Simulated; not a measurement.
Ts14+, configuration [Hg] 5f14 6p5 6d4 (not the ground configuration). Method: scalar-relativistic Kohn-Sham, PBE, spin-polarised, spherical densities, finite nucleus; open shells are filled with parallel spins first (spin-orbit coupling, left out, can overturn this in heavy ions); Fermi nuclear charge, rms radius 6.13 fm (estimated from 0.836 A^(1/3) + 0.57 fm); computed with a radial shooting solver on a logarithmic mesh with Libxc functionals.

X-ray form factor f0, the Fourier transform of the density (f0(0) = 103):

sin(theta)/lambda (1/angstrom)  f0 (electrons)
0.05                                   102.519
0.1                                    101.109
0.15                                    98.863
0.2                                     95.922
0.25                                    92.454
0.3                                     88.638
0.4                                     80.615
0.5                                     72.886
0.6                                     65.987
0.8                                     55.001
1                                       46.978
1.25                                    39.695
1.5                                     34.386
2                                       26.634

The run behind this took 0.44 s of wall time on one thread (processor not recorded).
